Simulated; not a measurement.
Bh, 107 electrons, occupied as [Rn] 5f14 6d4.5 7s2 7p0.5 (fractional occupations, a model configuration). Method: scalar-relativistic Kohn-Sham, PBE, spin-unpolarised, spherical densities, finite nucleus; Fermi nuclear charge, rms radius 5.97 fm (estimated from 0.836 A^(1/3) + 0.57 fm); computed with a radial shooting solver on a logarithmic mesh with Libxc functionals.

Radial electron density D(r) = 4 pi r^2 rho(r):

r (bohr)   D(r) (e/bohr)
0.0007707          38.82
0.001078           55.68
0.001497           76.88
0.002095           102.8
0.002908           129.7
0.00407            153.1
0.005649           164.3
0.007905           159.0
0.01097            144.2
0.01536            142.9
0.02149            176.3
0.02983            216.7
0.04174            207.1
0.05795            174.9
0.08109            204.6
0.1126             205.7
0.1575             146.9
0.2187             166.5
0.306              119.4
0.4248             64.73
0.5944             63.37
0.8251             38.59
1.155              19.58
1.603              8.821
2.243              3.705
3.114              1.611
4.357             0.4699
6.048            0.09985
8.464            0.01794
11.75           0.002085

D(r) has 5 maxima, at r = 0.00602, 0.0336, 0.0967, 0.229, 0.527 bohr, and minima at 0.0133, 0.0594, 0.165, 0.446 bohr, inside which lie 1.78, 10.57, 30.20, 62.93 electrons.

Time and hardware: the run behind this took 0.18 s of wall time on one thread (processor not recorded).
